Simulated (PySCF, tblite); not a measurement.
One entry of a table of gas-phase calculations, keyed by method. Lists by class give the value and the number of equivalent atoms.

```json
{
 "formula": "C5H7ClF",
 "smiles": "F[C@@H]1[CH]C[C@@H](Cl)C1",
 "charge": 0,
 "multiplicity": 2,
 "geometry_level": "GFN2-xTB",
 "atoms_angstrom": [
  ["F", -1.767, 1.432, -1.028],
  ["C", -0.918, 0.924, -0.044],
  ["C", 0.504, 1.178, -0.346],
  ["C", 1.304, -0.062, -0.292],
  ["C", 0.376, -1.068, 0.393],
  ["Cl", 0.603, -0.974, 2.169],
  ["C", -1.031, -0.604, 0.033],
  ["H", -1.259, 1.418, 0.881],
  ["H", 0.882, 2.138, -0.635],
  ["H", 1.555, -0.422, -1.301],
  ["H", 2.252, 0.064, 0.238],
  ["H", 0.572, -2.106, 0.122],
  ["H", -1.78, -0.942, 0.746],
  ["H", -1.295, -0.976, -0.959]
 ],
 "electronic_structure_code": "PySCF",
 "results": {
  "GFN2-xTB geometry": {
   "point_group": "C1",
   "rotational_constants_GHz": [4.357, 1.414, 1.271]
  },
  "GFN2-xTB harmonic vibrations, gas phase": {
   "strongest_ir_bands_cm-1_km_per_mol_modes": [
    [879.2, 23.1, 1],
    [991.5, 40.2, 1],
    [999.9, 53.1, 1],
    [1216.2, 27.7, 1],
    [1430.7, 20.5, 1],
    [2825.3, 20.8, 1]
   ],
   "zpe_kcal_per_mol": 66.4
  },
  "UKS B3LYP, pcH-1 on C Cl F H, non-relativistic, mean-field spin-orbit, GIAO": {
   "g_iso": 2.00263,
   "g_tensor": [2.0021, 2.00248, 2.0033],
   "s2": 0.754,
   "a_iso_by_class_MHz": [
    ["19F", 211.7, 1],
    ["1H", 147.4, 1],
    ["1H", 95.6, 1],
    ["13C", 87.3, 1],
    ["1H", 80.2, 1]
   ],
   "spin_populations_mulliken_by_atom": [0.03, -0.05, 1.0, -0.08, 0.0, 0.0, 0.0, 0.04, -0.04, 0.06, 0.03, 0.0, 0.0, 0.0]
  }
 }
}
```

At 9.50 GHz, hν = g·μB·B₀ (B₀ the magnetic field) puts the centre of the isotropic spectrum, to first order, at 338.9 mT. g_iso is shifted by about +310 ppm from the free-electron value 2.002319; the principal values span 0.0012. ⟨S²⟩ is 0.004 above the pure-spin value S(S + 1) = 0.75. The rotational constants make it an asymmetric top with κ = (2B − A − C)/(A − C) = -0.91, nearer the prolate limit (−1). The zero-point energy, half the sum of the 36 harmonic wavenumbers, equals 23240 cm⁻¹ or 278 kJ/mol.

 In GFN2-xTB open shells enter through the occupations alone, without spin polarisation, so single modes can be far off. Hyperfine couplings depend on the geometry, which wasn't re-optimised at a DFT level.

One conformer stands for the species.

Wall time with 14 atoms in the input: PySCF, 84 s, on one thread of Arm Neoverse V1. Time covers all that its run computed. The hosts were shared, so the times are rough.
